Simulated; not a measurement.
Reactions of `O[SiH](Br)O[SiH3]`.

Program: an electronic-structure code. Geometries: PBE0-D4/def2-TZVP. ΔE: electronic, gas phase. CCSD(T)/CBS is the MP2 limit (def2-TZVPP, def2-QZVPP) plus CCSD(T) − MP2 in def2-TZVPP, frozen cores. This one scheme is used for every species, atoms too. DFT in def2-TZVPP. Open shells (•) are unrestricted, without spin–orbit coupling. Spin–orbit coupling would lower the free atoms: a little for O, Si; clearly for Br. def2 core potentials past Kr. Bonds to Br, In are less sure, by a few kJ/mol each and by 10 to 20 or more in all where they break to atoms, as the def2 sets lack core-valence functions. Scalar relativity is left out up to krypton. One conformer a species, not always the lowest.

```tsv
reaction	CCSD(T)/CBS(def2) (kJ/mol)
`O[SiH](Br)O[SiH3]` → Br• + 5 H• + 2 O• + 2 Si•	3571
`O[SiH](Br)O[SiH3]` + `CCN` → `C[Si](O)(Br)O[SiH3]` + CH₃NH₂	-50
`O[SiH](Br)O[SiH3]` + CH₃OH → `CO[SiH](O)O[SiH3]` + HBr	-11
`O[SiH](Br)O[SiH3]` + `O[SiH2][SiH3]` → `[SiH3]O[SiH2][SiH3]` + `O[SiH](O)Br`	-1
`O[SiH](Br)O[SiH3]` + `[OH][AlH2]` → `O[SiH](Br)[O][AlH2]` + `O[SiH3]`	-5
`O[SiH](Br)O[SiH3]` + `[OH][InH][Br]` → `O[SiH](O)Br` + `[SiH3][O][InH][Br]`	-4
`O[SiH](Br)O[SiH3]` → HBr + `O[Si]O[SiH3]`	?
`O[SiH](Br)O[SiH3]` + `O[Si](O)(F)O[SiH3]` → `O[Si](F)(O[SiH3])O[SiH3]` + `O[SiH](O)Br`	1
`O[SiH](Br)O[SiH3]` → `O[SiH](O)Br` + `[SiH2]`	?
`O[SiH](Br)O[SiH3]` + `CO[Si](O)(O)O` → `CO[Si](O)(O)O[SiH3]` + `O[SiH](O)Br`	?
```

(1) Fill in the missing values. (Best estimate.)

Largest T1 diagnostic: 0.014, for `O[Si]O[SiH3]`.

Answers

(1) The program gave: `O[SiH](Br)O[SiH3]` → HBr + `O[Si]O[SiH3]`: +248.3 kJ/mol; `O[SiH](Br)O[SiH3]` → `O[SiH](O)Br` + `[SiH2]`: +340.7 kJ/mol; `O[SiH](Br)O[SiH3]` + `CO[Si](O)(O)O` → `CO[Si](O)(O)O[SiH3]` + `O[SiH](O)Br`: -6.6 kJ/mol.

Wall times of runs on species here (2 to 15 atoms): PBE0-D4/def2-TZVPP single point (21 runs), 0.25 to 14 s each on 2 to 4 threads, plus one NVIDIA H100 GPU for 4 of the runs; PBE0-D4/def2-TZVP vibrational analysis (16 runs), 0.9 s to 3.5 min each on 2 to 4 threads. They ran on various AMD EPYC and Arm Neoverse processors (where recorded). Some hosts and some GPUs were shared, and the program was a development build.
